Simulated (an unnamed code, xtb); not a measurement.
Final energies of [TaCl4]+ (drawn as [Cl][Ta+]([Cl])([Cl])[Cl]), multiplicity 1 in kcal/mol relative to the start "every atom displaced at random, sigma 0.10 A", each level at its own relaxed geometry (xtb for GFN2-xTB, else the unnamed code in def2-TZVP with def2 ECPs; the unnamed code runs restricted). A star marks a level that ends at another structure (bonds, symmetry or shape) than PBE0. A few starts can't show that the lowest structure is among them.

The structure taken as zero, at PBE0/def2-TZVP with def2 ECPs:

```xyz
5

Ta     0.0001     0.0000     0.0000
Cl     1.7965    -0.5950    -1.1392
Cl     0.5701     0.4691     2.0819
Cl    -0.9072     1.7839    -0.9347
Cl    -1.4594    -1.6580    -0.0080
```
Charge +1, spin multiplicity 1.

```
start                                                                                     ends at PBE0 as  GFN2-xTB  PBE  PBE0
--------------------------------------------  -----------------------------------------------------------  --------  ---  ----
every atom displaced at random, sigma 0.10 A                                              same bonds (Td)       0.0  0.0   0.0
positions of Ta1 and Cl3 exchanged            same bonds (Td); against the zero: nearly the same geometry     70.8*  0.0   0.0
```

* positions of Ta1 and Cl3 exchanged, GFN2-xTB: lost Ta–Cl; formed Cl–Cl (bonds: 1 Cl–Cl, 3 Cl–Ta) (Cs).

Spin–orbit coupling is left out, which matters for heavy atoms.
